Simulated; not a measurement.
```yaml
crystal:
  periodic: [false, false, false]
  atoms:
    - {symbol: Ru, position_ang: [0.059153, -0.002533, 0.000219]}
    - {symbol: C, position_ang: [0.016065, 1.136105, 1.858417]}
    - {symbol: Si, position_ang: [-0.034085, 3.006845, 1.814218]}
    - {symbol: C, position_ang: [-1.122444, 0.237527, 1.812158]}
    - {symbol: C, position_ang: [-0.639458, -1.116291, 1.746649]}
    - {symbol: C, position_ang: [0.800995, -1.075387, 1.752778]}
    - {symbol: C, position_ang: [1.204717, 0.304266, 1.822384]}
    - {symbol: H, position_ang: [1.192488, 3.522709, 1.112270]}
    - {symbol: H, position_ang: [-0.068274, 3.611446, 3.196345]}
    - {symbol: H, position_ang: [-1.264906, 3.461801, 1.078761]}
    - {symbol: H, position_ang: [-2.177160, 0.541023, 1.822921]}
    - {symbol: H, position_ang: [-1.259235, -2.020688, 1.704385]}
    - {symbol: H, position_ang: [1.471317, -1.943251, 1.718092]}
    - {symbol: H, position_ang: [2.240086, 0.667699, 1.843765]}
    - {symbol: C, position_ang: [-0.072360, -1.133708, -1.858427]}
    - {symbol: Si, position_ang: [-0.282191, -2.993317, -1.815312]}
    - {symbol: C, position_ang: [-1.130463, -0.141478, -1.817101]}
    - {symbol: C, position_ang: [-0.534310, 1.166311, -1.749120]}
    - {symbol: C, position_ang: [0.897457, 1.002953, -1.748787]}
    - {symbol: C, position_ang: [1.182594, -0.406071, -1.816885]}
    - {symbol: H, position_ang: [0.888344, -3.612052, -1.100995]}
    - {symbol: H, position_ang: [-0.353834, -3.593606, -3.197879]}
    - {symbol: H, position_ang: [-1.554812, -3.340620, -1.092401]}
    - {symbol: H, position_ang: [-2.207104, -0.354207, -1.832694]}
    - {symbol: H, position_ang: [-1.075030, 2.120184, -1.709307]}
    - {symbol: H, position_ang: [1.639055, 1.810615, -1.710865]}
    - {symbol: H, position_ang: [2.183384, -0.856254, -1.833610]}
basis:
  gaussian: {orbitals: def2-TZVP}
total_charge: 1
magnetization: {spin_polarized: true, initial_magnetization: 1}
hamiltonian: {xc: pbe0, dispersion: d4}
scf: {omitted_lower_state_checks: [starts]}
output: {orbitals: {seedname: orbitals}}
```

```sh
$ dft run in.yaml --threads 4 --pin off --events-out ev --progress --plain --max-ram 6963MiB
```

**Question.** Does this run fit into the memory that it is given?

**Answer.** No. It has 508 basis functions, and the program plans for 9 GiB where 7 GiB are given.

Run time: the PBE0-D4/def2-TZVP single point behind this (27 atoms in its input) lasted 16 s of wall time on 4 threads of Arm Neoverse V1. The host was shared, and the program was a development build.
